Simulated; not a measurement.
Task: The mean radii <r> (bohr) of the occupied orbitals of an atom or ion are listed with their occupations. Calculated with a radial shooting solver on a logarithmic mesh with Libxc functionals: Dirac Kohn-Sham, LDA (Slater exchange, Perdew-Wang correlation), spin-unpolarised, spherical densities, point nucleus.

orbital  occ.      <r>
1s1/2       2  0.01343
2s1/2       2  0.05555
2p1/2       2  0.04493
2p3/2       4  0.05527
3s1/2       2   0.1433
3p1/2       2   0.1344
3p3/2       4   0.1522
3d3/2       4   0.1310
3d5/2       6   0.1362
4s1/2       2   0.2901
4p1/2       2   0.2852
4p3/2       4   0.3118
4d3/2       4   0.2986

Name the element and its charge. Open shells, if any, fill j = l - 1/2 first.

Result: Z = 93, neptunium, charge +53: Np53+ in [Kr] 4d4. The 1s radius gives Z: for a bare nucleus <r> = (2 gamma + 1)/(2Z) with gamma = sqrt(1 - (Z/c)^2), 0.01327 bohr for Z = 93, and screening makes it slightly larger (0.01343 here). The occupations add up to 40, and the charge is Z minus that.

The run behind this took 0.12 s on one thread (processor not recorded).
